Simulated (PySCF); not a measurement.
Job file and geometry (Å, from GFN2-xTB) of an NMR shielding run on `[C@@H](C)([CH2][GeH2][F])OC(F)F`, C₄H₉F₃GeO, GIAO PBE0/pcSseg-1 NMR shielding, non-relativistic, gas phase (PySCF); density fitting, a coarse starting grid and PySCF grid level 2 are the driver's defaults:

```
$ OMP_NUM_THREADS=1 python probes_run.py task.json out

{"job": {"kind": "nmr", "xc": "PBE0", "basis": "pcSseg-1"}, "charge": 0, "multiplicity": 1}
C     -0.686768    -0.815663     1.888196
C     -0.149514    -0.500056     0.500045
C      1.367447    -0.565538     0.408729
Ge     1.868281     0.379972    -1.270172
F      0.693333    -0.244209    -2.424911
O     -0.475447     0.846743     0.113032
C     -1.668202     1.039854    -0.471462
F     -1.636877     2.214127    -1.114411
F     -2.672734     1.147419     0.445030
H     -1.772600    -0.759292     1.904015
H     -0.292309    -0.100413     2.605826
H     -0.381842    -1.817262     2.179250
H     -0.590433    -1.182187    -0.240318
H      1.811223    -0.063871     1.266710
H      1.709206    -1.599529     0.401920
H      1.672939     1.860082    -1.363653
H      3.161172    -0.080199    -1.902642
H     -1.965635     0.246339    -1.183494
```

Question: Write the output of this run.

Answer: 
```
coarse grid: 71464 points
cycle   1  E = -2608.3316333893  dE =  4.279e-01  |g| = 1.345e+00  |ddm| = 3.712e+00
cycle   2  E = -2608.0880273708  dE =  2.436e-01  |g| = 1.840e+00  |ddm| = 1.687e+00
cycle   3  E = -2608.5520737658  dE = -4.640e-01  |g| = 2.055e-01  |ddm| = 1.107e+00
cycle   4  E = -2608.5572624603  dE = -5.189e-03  |g| = 8.214e-02  |ddm| = 1.536e-01
cycle   5  E = -2608.5581876225  dE = -9.252e-04  |g| = 1.520e-02  |ddm| = 5.310e-02
cycle   6  E = -2608.5582213797  dE = -3.376e-05  |g| = 4.226e-03  |ddm| = 1.073e-02
cycle   7  E = -2608.5582237371  dE = -2.357e-06  |g| = 6.832e-04  |ddm| = 3.056e-03
final grid: 152240 points
cycle   8  E = -2608.5583214133  dE = -7.204e-08  |g| = 8.881e-04  |ddm| = 2.436e-03
cycle   9  E = -2608.5583212483  dE =  1.650e-07  |g| = 1.345e-03  |ddm| = 1.556e-03
cycle  10  E = -2608.5583215538  dE = -3.055e-07  |g| = 8.648e-05  |ddm| = 8.724e-04
cycle  11  E = -2608.5583215552  dE = -1.434e-09  |g| = 2.205e-05  |ddm| = 9.064e-05
cycle  12  E = -2608.5583215553  dE = -5.548e-11  |g| = 3.648e-06  |ddm| = 1.426e-05
converged SCF energy = -2608.5583215553

GIAO shielding tensors (ppm)
atom      isotropic    diamagn.    paramagn.     s11        s22        s33       span
  0 C      161.063     246.893     -85.830    147.185    150.610    185.394     38.208
  1 C      111.288     246.731    -135.442     78.431     96.895    158.539     80.109
  2 C      155.403     254.440     -99.037    128.252    156.572    181.385     53.133
  3 Ge    1301.152    2753.674   -1452.522   1166.360   1258.963   1478.134    311.774
  4 F      442.172     479.182     -37.010    395.915    455.135    475.465     79.550
  5 O      186.687     405.477    -218.789    138.149    202.056    219.856     81.708
  6 C       60.182     240.238    -180.056     43.520     60.823     76.201     32.681
  7 F      271.050     471.143    -200.093    182.453    289.594    341.102    158.650
  8 F      261.647     472.515    -210.869    176.598    254.040    354.303    177.705
  9 H       29.653      29.666      -0.013     24.402     29.010     35.546     11.144
 10 H       30.295      30.067       0.227     27.240     28.306     35.338      8.098
 11 H       30.550      29.407       1.143     25.997     28.238     37.413     11.416
 12 H       27.512      33.904      -6.392     25.264     28.020     29.253      3.989
 13 H       30.261      32.057      -1.795     26.243     29.296     35.245      9.003
 14 H       29.885      31.268      -1.383     24.931     28.418     36.307     11.376
 15 H       25.924      28.656      -2.732     19.752     21.952     36.069     16.317
 16 H       26.173      27.354      -1.181     19.458     21.142     37.921     18.463
 17 H       25.333      29.579      -4.246     22.686     25.337     27.978      5.292
```

Relativistic effects, spin–orbit coupling among them, are left out; they matter for Ge and for the light atoms bonded to it.

Size and cost of the density-fitted run: 222 basis functions, 110 s wall time on 1 thread of an Arm Neoverse N1, shared host; peak memory 0.98 GiB.
